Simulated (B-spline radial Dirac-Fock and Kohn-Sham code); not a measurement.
**Atomic SCF run for No³⁺**

ΔSCF core binding energies without Breit or QED terms, calculated with a radial B-spline solver.

Input (task.json):

```json
{"items": [{"Z": 102, "q": 3, "cfg": [[1, 0, 2], [2, 0, 2], [2, 1, 6], [3, 0, 2], [3, 1, 6], [3, 2, 10], [4, 0, 2], [4, 1, 6], [4, 2, 10], [4, 3, 14], [5, 0, 2], [5, 1, 6], [5, 2, 10], [5, 3, 13], [6, 0, 2], [6, 1, 6]], "A": 259, "rrms": 5.8989, "do": "settings", "holes": ["K", "L3", "M5"],
  "settings": [{"rel": "dirac", "method": "hf", "nuc": "fermi", "radius_factor": 1.0, "rmax": 60.0, "h": 0.3, "order": 8, "points": 10, "c_factor": 1.0, "maxit": 60, "damp": 0.5, "ndamp": 3, "tol": 1e-08}]}]}
```

Command: `python xray2_run.py task.json out`

Ground-state iterations:

```
iter   energy (Ha)        error
   1   -36732.33537530  5.55e+00
   2   -36737.75393673  3.27e-01
   3   -36739.17976481  1.35e-01
   4   -36739.24378335  5.48e-02
   5   -36739.25261261  1.53e-02
   6   -36739.25348759  1.53e-03
   7   -36739.25350366  2.07e-04
   8   -36739.25350448  2.93e-05
   9   -36739.25350449  1.54e-05
  10   -36739.25350450  1.48e-06
  11   -36739.25350450  1.75e-07
```

The ground state converged in 11 iterations, with total energy -36739.25350 Ha, virial ratio 1.76628 and highest orbital energy -43.94 eV. ΔSCF binding energies: K (1s) 150303.6 eV, L3 (2p3/2) 21971.5 eV, M5 (3d5/2) 4792.2 eV.
